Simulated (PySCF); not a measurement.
Species: C5H10OSi.
Cartesian coordinates in Å at the PBE0-D3(BJ)/def2-SVP level; atoms count from 1:
```
atom  x, y, z in Å
C1    -0.6064   -1.9370    0.1140
C2    -0.1928   -0.6587    0.0751
O3    -0.9980    0.4117   -0.1256
C4    -2.3678    0.1941   -0.3028
C5     1.2134   -0.2340    0.2335
C6     1.5141    1.0680    1.0034
Si7    1.9369    1.1662   -0.7995
H8     0.1223   -2.7267    0.2948
H9    -1.6447   -2.2305   -0.0376
H10   -2.8329    1.1790   -0.4378
H11   -2.8155   -0.3015    0.5767
H12   -2.5675   -0.4259   -1.1946
H13    1.8913   -1.0672    0.4428
H14    0.6279    1.6165    1.3387
H15    2.3067    1.0149    1.7568
H16    3.3584    1.0451   -1.2115
H17    1.0680    1.9322   -1.7229
```

Computed with PySCF at PBE0/pcSseg-1 and wB97X-D/def2-SVPD, non-relativistic, on one gas-phase PBE0-D3(BJ)/def2-SVP geometry that isn't relaxed in the solvent. The solvent is an IEF-PCM continuum (van der Waals radii × 1.2). Specific hydrogen bonds and non-electrostatic terms are outside this model.

Gas phase at PBE0/pcSseg-1: HOMO -6.11 eV, LUMO 0.22 eV, dipole 0.73 D.

Problem. What does the continuum do to the energy, the frontier levels and the dipole at PBE0/pcSseg-1 in tetrahydrofuran and water?

Solution. 
| solvent | ε | E(solvent) − E(gas) (kcal/mol) | polarisation term (kcal/mol) | distortion of the solute (kcal/mol) | HOMO (eV) | LUMO (eV) | dipole (D) |
| --- | --- | --- | --- | --- | --- | --- | --- |
| tetrahydrofuran | 7.426 | -2.66 | -2.88 | 0.22 | -6.20 | 0.19 | 0.77 |
| water | 78.36 | -3.33 | -3.69 | 0.36 | -6.23 | 0.17 | 0.75 |

Polarisation term: ½ Σ q·V over the induced surface charges. Distortion: the rise of the solute's own energy as its density leaves the gas-phase optimum. From tetrahydrofuran to water the lowering changes by a factor 1.25, Onsager's factor (ε − 1)/(2ε + 1) by 1.21 and ε itself by 10.6.

Problem. Give the dipole vector in the frame of the coordinates (D, pointing from negative to positive charge), gas and water.

Solution. Gas (-0.66, 0.25, -0.20), solvent (-0.64, 0.29, -0.26). Its length changes by +3 % and its direction by 6°.

Problem. Which Hirshfeld charges (PBE0/pcSseg-1) respond most in tetrahydrofuran (means over atoms taken as equivalent)?

Solution. 
| atoms | environment | gas (e) | solvent (e) | change |
| --- | --- | --- | --- | --- |
| C1 | terminal =CH2 carbon | -0.174 | -0.184 | -0.010 |
| O3 | ether oxygen | -0.087 | -0.093 | -0.006 |
| C2 | vinylic carbon bearing oxygen | +0.072 | +0.067 | -0.005 |
| H13 | methine hydrogen | +0.049 | +0.053 | +0.004 |
| H10/H11/H12 | methyl hydrogen | +0.046 | +0.050 | +0.004 |
| H15 | methylene hydrogen | +0.045 | +0.049 | +0.004 |
| H16 | Si–H hydrogen | -0.066 | -0.062 | +0.004 |
| C5 | sp3 carbon bound to silicon | -0.118 | -0.121 | -0.003 |

Problem. Which Mayer bond orders change most in tetrahydrofuran?

Solution. 
```tsv
bond	length (Å)	gas	solvent	change
O3–C4	1.398	0.916	0.905	-0.011
C2–O3	1.354	1.025	1.030	+0.005
Si7–H16	1.485	0.935	0.940	+0.005
C1–C2	1.344	1.822	1.819	-0.003
C1–H9	1.090	0.929	0.926	-0.003
C4–H10	1.098	0.970	0.967	-0.003
C5–H13	1.094	0.942	0.939	-0.003
C6–H15	1.095	0.945	0.942	-0.003
```

Gas phase at wB97X-D/def2-SVPD: HOMO -7.93 eV, LUMO 1.76 eV, dipole 0.62 D.

Problem. What does the continuum do to the energy, the frontier levels and the dipole at wB97X-D/def2-SVPD in tetrahydrofuran?

Solution. 
| solvent | ε | E(solvent) − E(gas) (kcal/mol) | polarisation term (kcal/mol) | distortion of the solute (kcal/mol) | HOMO (eV) | LUMO (eV) | dipole (D) |
| --- | --- | --- | --- | --- | --- | --- | --- |
| tetrahydrofuran | 7.426 | -2.49 | -2.73 | 0.24 | -8.01 | 1.75 | 0.66 |

Problem. How does the static polarisability (wB97X-D/def2-SVPD, frozen core, with the continuum's full static response) change?

Solution. 
```csv
medium,isotropic (au),principal values (au),⟨r²⟩ of the electrons (bohr²)
gas,94.9,"79.9, 88.3, 116.4",1054.1
tetrahydrofuran,123.6,"106.4, 113.2, 151.2",1052.8
```

The isotropic value in tetrahydrofuran is 1.30 times the gas-phase one; no cavity-field correction is applied. ⟨r²⟩ is taken about the centre of nuclear charge.

Hardware: Arm Neoverse V1, one thread (shared host). Cost: 23 s wall, 1.1 GiB resident at most. This is the whole shielding run at PBE0/pcSseg-1 in water, SCF included.

wB97X-D is run here without its empirical dispersion term; that term would change no orbital, density or response property at a fixed geometry.
